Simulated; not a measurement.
The numbers below are computed, except where a source is named.
Es III, configuration [Rn] 5f11. Code: a radial shooting solver on a logarithmic mesh with Libxc functionals. Model: scalar-relativistic Kohn-Sham, PBE, spin-unpolarised, spherical densities, finite nucleus; Fermi nuclear charge, rms radius 5.85 fm (estimated from 0.836 A^(1/3) + 0.57 fm).

Radial electron density D(r) = 4 pi r^2 rho(r):

| r (bohr) | D(r) (e/bohr) |
|---|---|
| 0.001413 | 48.79 |
| 0.001645 | 57.49 |
| 0.0019 | 66.67 |
| 0.002194 | 76.69 |
| 0.002534 | 87.37 |
| 0.00295 | 99.11 |
| 0.003406 | 110.3 |
| 0.003934 | 121.0 |
| 0.00458 | 131.1 |
| 0.005289 | 138.9 |
| 0.006108 | 144.3 |
| 0.007111 | 146.7 |
| 0.008213 | 145.9 |
| 0.009485 | 142.2 |
| 0.01104 | 136.4 |
| 0.01275 | 130.9 |
| 0.01473 | 127.6 |
| 0.01714 | 129.1 |
| 0.0198 | 137.1 |
| 0.02287 | 151.2 |
| 0.02662 | 170.3 |
| 0.03074 | 187.4 |
| 0.03551 | 197.8 |
| 0.04133 | 197.1 |
| 0.04774 | 185.5 |
| 0.05513 | 169.4 |
| 0.06367 | 158.6 |
| 0.07412 | 161.1 |
| 0.0856 | 175.9 |
| 0.09886 | 191.2 |
| 0.1151 | 192.0 |
| 0.1329 | 172.3 |
| 0.1535 | 143.7 |
| 0.1787 | 125.0 |
| 0.2064 | 128.3 |
| 0.2383 | 141.3 |
| 0.2775 | 142.3 |
| 0.3204 | 120.8 |
| 0.3701 | 88.07 |
| 0.4308 | 61.22 |
| 0.4975 | 51.37 |
| 0.5746 | 50.26 |
| 0.6689 | 47.67 |
| 0.7725 | 40.44 |
| 0.8922 | 31.46 |
| 1.039 | 23.59 |
| 1.2 | 18.25 |
| 1.385 | 13.96 |
| 1.6 | 10.02 |
| 1.863 | 6.297 |
| 2.151 | 3.550 |
| 2.484 | 1.734 |
| 2.892 | 0.6923 |
| 3.34 | 0.2471 |
| 3.857 | 0.07475 |
| 4.49 | 0.01754 |
| 5.186 | 0.003708 |

D(r) has 4 maxima, at r = 0.00734, 0.0379, 0.107, 0.260 bohr, and minima at 0.0153, 0.0673, 0.187 bohr, inside which lie 1.82, 10.77, 30.30 electrons.

Cost: the run behind this took 0.2 s of wall time on one thread (processor not recorded).
